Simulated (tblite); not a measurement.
Compound: C5H9NO2Si.
Cartesian coordinates in Å at the GFN2-xTB level; atoms count from 1:
```
atom  x, y, z in Å
O1    -0.6005   -2.2456    0.9571
C2    -0.7513   -0.9171    0.5276
C3    -1.3306   -0.8261   -0.8910
Si4   -1.5382    0.9614   -1.5096
C5     0.5548   -0.1977    0.5604
N6     1.7116   -0.7173    0.2922
C7     2.5972    0.3192    0.3829
C8     1.9116    1.4440    0.7057
O9     0.6039    1.1168    0.8215
H10    0.1790   -2.6136    0.5213
H11   -1.4381   -0.4428    1.2369
H12   -0.6701   -1.3802   -1.5620
H13   -2.2885   -1.3482   -0.8897
H14   -0.2410    1.5123   -1.9077
H15   -2.4142    0.9262   -2.6808
H16   -2.1316    1.7816   -0.4545
H17    3.6427    0.1722    0.2106
H18    2.1945    2.4614    0.8759
```

Computed with GFN2-xTB (tblite): harmonic, unscaled wavenumbers at the GFN2-xTB geometry, gas phase. The method is semi-empirical: single wavenumbers can be off by several per cent or more. Modes of hydrogen on silicon can be 10 to 20 % off. One conformer, not necessarily the lowest.

Harmonic wavenumbers (cm⁻¹): 34.8, 58.1, 122.2, 158.0, 186.1, 203.0, 310.4, 357.4, 411.9, 479.5, 516.6, 551.6, 609.7, 683.7, 719.8, 756.6, 769.1, 775.7, 794.0, 811.4, 829.1, 838.8, 905.9, 947.6, 1031.9, 1071.4, 1081.9, 1100.5, 1115.7, 1155.1, 1173.8, 1207.8, 1265.1, 1294.3, 1317.9, 1363.0, 1472.3, 1490.5, 1573.8, 2259.7, 2276.5, 2281.8, 2944.3, 2969.0, 2987.4, 3187.1, 3201.4, 3513.3.

A = 1878, B = 1209, C = 840.1 MHz; mass 143.040 u (most abundant isotopes); point group C1, symmetry number 1.

Zero-point energy?

Half the sum of the wavenumbers: 28583 cm⁻¹ = 81.72 kcal/mol.

Entropy at 298.15 K, 1 bar (ideal gas, RRHO, classical rotation)?

Translation 40.81, rotation 29.51, vibration 28.74: S = 99.1 cal/(mol K).

And Cp and H(298.15 K) − H(0)?

Cp = 38.88 cal/(mol K), of which vibrations give 30.94 (their classical limit is 48 R = 95.4); H(298.15 K) − H(0) = 6.84 kcal/mol without the zero-point energy, 4.47 from vibrations.

Which modes carry the vibrational entropy at 298.15 K?

34.8 cm⁻¹: 5.54; 58.1 cm⁻¹: 4.52; 122.2 cm⁻¹: 3.07; 158.0 cm⁻¹: 2.57; 186.1 cm⁻¹: 2.27; 203.0 cm⁻¹: 2.11 cal/(mol K); the other 42 give 8.68 together.

How do the functions run with temperature in this model?

```tsv
T (K)	S (cal/(mol K))	Cp (cal/(mol K))	H − H(0) (kcal/mol)	G − H(0) (kcal/mol)	ln q(vib)
150	78.7	22.7	2.31	-9.49	3.20
250	92.7	33.4	5.10	-18.07	5.70
400	112.0	49.4	11.36	-33.45	9.51
600	135.1	64.6	22.87	-58.22	14.64
900	164.1	78.0	44.45	-103.26	21.93
```

q(vib) and H(0) count from the zero-point level.

Hindered rotation and anharmonicity are outside this model. Other conformers, if any are populated, would add a mixing term that is left out. The structure is chiral; the term R ln 2 for an equal mix with its mirror image is left out.

Timing: the GFN2-xTB harmonic vibrations run behind this (18 atoms in its input) took 0.48 s of wall time on one thread of AMD EPYC 9B45, with a peak memory of 0.18 GiB. The host was shared with other jobs, which can slow a run.
